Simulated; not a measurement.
Results at the PBE0-D4/def2-TZVP geometry: LUMO energy (PBE0/def2-TZVPP) -0.83 eV; LUMO energy (B3LYP/def2-TZVPP) -1.03 eV; HOMO energy (PBE/def2-TZVPP) -5.47 eV.

(1) Which molecule gave them?
A. `FB1CB1F`
B. `O/[C]([AlH2])=C\Cl`
C. `C=C1[SiH2][Se]1`
D. `[NH2][SnH2][CH2][SiH3]`

## Answers

(1) C. The others give `O/[C]([AlH2])=C\Cl`: -1.82, -2.03, -5.78; `[NH2][SnH2][CH2][SiH3]`: -0.05, -0.33, -5.73; `FB1CB1F`: -1.62, -1.82, -6.01.

B3LYP here is the variant with VWN-RPA as its local correlation; programs differ in this.

Wall times of runs on species here: PBE0-D4/def2-TZVP vibrational analysis (2 runs), 2.5 to 3.5 min each. They ran on 2 threads of Arm Neoverse N1 or Arm Neoverse V1. Shared hosts; development build.
